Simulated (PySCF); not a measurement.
Computed with PBE-D3(BJ)/def2-TZVP // B3LYP-D3(BJ)/def2-SVP run with PySCF 2.14.0. Gas-phase values, no solvent. One relaxed conformer stands for a flexible species; it need not be the lowest. Excitations are Tamm–Dancoff values on a coarser integration grid. The basis has no diffuse functions, so Rydberg states are missing or too high.

Reference species (SMILES): `FC(C1=C[Si@H](C=O)C=C1)(F)F` (O–C–Si–C torsion 129°) (neutral, multiplicity 1).

```yaml
HOMO–LUMO gap: 2.62 eV
S1 oscillator strength: 0.060
brightest of the four lowest singlets (TDA): 3.02 eV
```

Changed species: `O=C[Si@@H]1C=CC=C1C(F)(F)F` (O–C–Si–C torsion 113°).

Task: What does the change do to the HOMO–LUMO gap, S1 oscillator strength and brightest of the four lowest singlets (TDA)?

Result: the HOMO–LUMO gap falls by 0.10 eV, to 2.52 eV; the S1 oscillator strength stays essentially unchanged; the brightest of the four lowest singlets (TDA) goes up by 1.39 eV, to 4.41 eV.
